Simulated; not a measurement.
Input file:

```yaml
crystal:
  periodic: [false, false, false]
  atoms:
    - { symbol: O, position_ang: [-0.1369, 1.9121, -0.2853] }
    - { symbol: C, position_ang: [-0.159, 0.8013, -0.6941] }
    - { symbol: Al, position_ang: [0.0832, -0.6657, 0.5693] }
    - { symbol: F, position_ang: [0.16027, -0.35502, 2.33523] }
    - { symbol: H, position_ang: [-0.2761, 0.5829, -1.7668] }
    - { symbol: H, position_ang: [0.06676, -2.18871, 0.02924] }
basis:
  gaussian: { orbitals: def2-SVP }
hamiltonian:
  xc: pbe
  dispersion: d4
relax:
  f_tol: 0.015
  max_steps: 40
```

Launched with:

```bash
$ dft run input.yaml --threads 1 --pin off --max-ram 2048MiB --backend cpu --events-out ev --progress --plain --runs-dir out
```

Hardware: 1 thread of AMD EPYC 9R45 96-Core Processor (Zen 5), on a shared host.

Task: Roughly how long does this run take, and how much memory?

Result: 8.1 s, with a peak of 0.17 GiB, for 13 ionic steps.
